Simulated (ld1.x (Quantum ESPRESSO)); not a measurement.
## PW91 PAW dataset for Ge, scalar-relativistic all-electron reference.

```json
{"Element": "Ge (Z = 32)", "Generator": "ld1.x (Quantum ESPRESSO) 7.5", "Type": "PAW", "Functional": "PW91", "Relativity": "scalar-relativistic", "Frozen core": "[Ar] 3d10", "Valence charge": "4", "Reference configuration": "4s2 4p0 (charge +2)", "Partial waves": "4s (bound): rcut 1.10, rcutus 1.35 bohr; 4s channel at -1.8 Ry: rcut 1.10, rcutus 1.35 bohr; 4p (bound, empty): rcut 1.95, rcutus 2.15 bohr; 4p channel at -0.5 Ry: rcut 1.95, rcutus 2.15 bohr; 4d channel at 0.15 Ry: rcut 2.10, rcutus 2.40 bohr; 4d channel at 0.8 Ry: rcut 2.10, rcutus 2.40 bohr", "Local potential": "all-electron potential smoothed inside 2.15 bohr (lloc = -1)", "Core correction": "Bessel-smoothed model core, default radius (core density twice the valence density)", "Augmentation charge": "PSQ, inside the norm-conserving radii"}
```

Does the generator finish with these settings?

No. ld1.x (Quantum ESPRESSO) 7.5 stopped with "new_paw_hamiltonian: negative rho": the spherical valence density built from the smooth waves and the augmentation charge turned negative at some radius.

Cost: the calculation behind this lasted 0.19 s of wall time on one thread (processor not recorded).
